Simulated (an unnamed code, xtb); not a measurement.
One start, two levels: [H9Si4]+ (intended: bonds 9 H–Si, 3 Si–Si), torsions set: Si1-Si2-Si3-Si4 = 120 deg, Si2-Si3-Si4-H11 = 180 deg.

```xyz
13

Si    -1.2856     2.2424    -1.6585
Si    -1.1055     0.0626    -0.7896
Si     1.0282    -0.7726    -0.1227
Si     1.1411    -1.3726     2.1433
H     -0.2183     2.9033    -2.4201
H     -2.2954     3.3190    -1.6302
H     -2.1204     0.1692     0.2833
H     -1.8067    -0.6440    -1.8821
H      1.2662    -1.8256    -1.1241
H      1.9039     0.3281    -0.5663
H      2.4881    -1.8635     2.4184
H      0.8715    -0.1574     2.9209
H      0.1327    -2.3892     2.4275
```
Charge +1, spin multiplicity 1.

With GFN2-xTB in xtb 6.7.1 the first stationary point (minimum) lies 1.06 kcal/mol below the start; the intended bonds are there; point group C1.

What does PBE0/def2-TZVP, restricted as run in the unnamed code give from the same start?

A different structure: the first stationary point (minimum) lies 26.0 kcal/mol below the start; it rearranges (formed Si1–H10); point group C1.
Bonds (Å): Si1–Si2 2.316, Si1–H5 1.477, Si1–H6 1.478, Si1–H10 1.675, Si2–Si3 2.334, Si2–H7 1.475, Si2–H8 1.475, Si3–Si4 2.362, Si3–H9 1.483, Si3–H10 1.681, Si4–H11 1.479, Si4–H12 1.480, Si4–H13 1.480; angles (°): Si2–Si1–H5 121.1, Si2–Si1–H6 120.2, Si2–Si1–H10 92.6, H5–Si1–H6 116.8, H5–Si1–H10 96.8, H6–Si1–H10 94.5, Si1–Si2–Si3 70.0, Si1–Si2–H7 113.7, Si1–Si2–H8 114.9, Si3–Si2–H7 115.2, Si3–Si2–H8 114.8, H7–Si2–H8 118.8, Si2–Si3–Si4 125.8, Si2–Si3–H9 111.5 (the first ones only). PBE0: Another start of this set ends 2.43 kcal/mol lower at this level (bonds 10 H–Si, 3 Si–Si; C1). Bonds are judged by distance (1.2 times the sum of covalent radii, 1.32 for bridging hydrogen, 1.5 where pieces are held stiffly; atoms across a flat four-ring of two O, N, S or halogen bridges, and doubly bridged s-block atoms, are not joined).
